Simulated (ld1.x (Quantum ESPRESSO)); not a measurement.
How hard is this Si RRKJ potential?

- Element: Si
- Generator: ld1.x (Quantum ESPRESSO) 7.5
- Type: norm-conserving RRKJ (Kleinman–Bylander form)
- Functional: LDA (PZ)
- Relativity: non-relativistic
- Frozen core: [He]
- Valence charge: 12
- Reference configuration: 2s2 2p6 3s2 3p2
- Partial waves: 2p (bound): rc 0.70 bohr; 3d channel at -0.1 Ry: rc 0.60 bohr; 2s (bound): rc 0.70 bohr
- Local potential: the s channel
- Core correction: none

Occupied shells without a wave of their own: 3p, 3s. They enter only through the test configuration that unscreens the potential.

The pseudo-atom Hamiltonian at the reference potential is diagonalised in spherical Bessel functions j_l(qr) that vanish at 20 bohr, with q² up to the cutoff. All-electron valence levels (Ry): 2p -7.0288, 3p -0.3070, 2s -10.1489, 3s -0.7966.

Q: How do the lowest levels (Ry) of each channel move with the cutoff, and are there ghosts?

A:

```tsv
cutoff (Ry)	p #1	p #2	p #3	d #1	d #2	s #1	s #2	s #3	f #1	Σ f·Δε (mRy)
8	-1.0592	-0.0068	0.0803	0.0567	0.1317	-6.7854	-0.4189	0.0041	0.1106	43928.9
18	-2.0172	-0.0491	0.0593	0.0564	0.1302	-9.2044	-0.6717	-0.0164	0.1106	32752.5
35	-3.2617	-0.1076	0.0462	0.0563	0.1297	-9.9852	-0.7879	-0.0257	0.1106	23374.8
55	-4.2442	-0.1562	0.0397	0.0562	0.1295	-10.0384	-0.8043	-0.0271	0.1106	17243.5
90	-5.5314	-0.2235	0.0332	0.0562	0.1294	-10.0816	-0.8057	-0.0272	0.1106	9296.3
140	-6.5938	-0.2828	0.0287	0.0562	0.1294	-10.1386	-0.8097	-0.0274	0.1106	2681.3
230	-7.0183	-0.3068	0.0271	0.0562	0.1294	-10.1455	-0.8106	-0.0275	0.1106	70.9
400	-7.0288	-0.3073	0.0270	0.0562	0.1294	-10.1488	-0.8107	-0.0275	0.1106	0.0
```

Result: no extra level below or beside the all-electron valence levels (p, d, s, f tested); 10 mRy is reached at 300 Ry and 1 mRy at over 300 Ry.

Its largest configuration-test error is -334 meV.

Time and hardware: the run behind this took 1.2 s on one thread (processor not recorded).
